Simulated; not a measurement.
# A correction line for HF/def2-TZVPP: vertical ionisation energy

The vertical ionisation energy (cation less neutral) in eV of 6 molecular compounds of Sn: x at HF/def2-TZVPP, y at CCSD(T)/def2-TZVPP. Shapes, held fixed at every level: PBE0-D4/def2-TZVP. Flexible molecules stand in one conformer, not always the lowest. Programs: an electronic-structure code.

| molecule | x (eV) | y (eV) |
| --- | --- | --- |
| CH3ClSSn (SMILES C[S][Sn][Cl]) | 8.10 | 9.15 |
| Sn(NH2)Br | 8.25 | 9.64 |
| CH4O2Sn (SMILES C[O][Sn][OH]) | 8.70 | 10.07 |
| Sn(OH)2 | 9.00 | ? |
| Sn(OH)Cl | 9.10 | 9.86 |
| SnBrF (SMILES [F][Sn][Br]) | 9.51 | 10.24 |

Q: Fit y = c + s·x to the known rows and predict y for Sn(OH)2.

A: 
1. Means of the 5 rows: x = 8.7320, y = 9.792.
2. Σ(Δx)² = 1.3735, Σ(Δx·Δy) = 0.84368, so the slope is 0.84368/1.3735 = 0.61426.
3. Intercept: 9.792 − (0.61426) × 8.7320 = 4.428. The largest residual of the fit is 0.30.
4. Sn(OH)2: 4.428 + 0.61426 × 9.00 = 9.96 eV.

CCSD(T)/def2-TZVPP gives 9.85 eV, so the prediction is off by +0.11 eV, within the largest residual. Uncorrected, HF/def2-TZVPP misses Sn(OH)2 by -0.85 eV, and the other rows by 1.06 on average. The line removes about 85 % of this miss. Left out in turn, the other rows are missed by 0.28 eV on average, so much of the error is systematic among these molecules. Cations run unrestricted. For atoms past krypton def2 sets carry core potentials with scalar relativity. Relativity is left out for Br. Outer-core shells of Br, Sn are correlated, in sets that cover them unevenly.

Time and hardware: 6 timed runs behind this (CCSD(T)/def2-TZVPP single point; inputs of 3 to 8 atoms) took 5.5 to 16 s of wall time each (median 8.5 s), on 2 to 4 threads of AMD EPYC 7R13 or Arm Neoverse V2 (where recorded), plus one NVIDIA H100 GPU for 3 of the runs. Some hosts and some GPUs were shared, and the program was a development build.
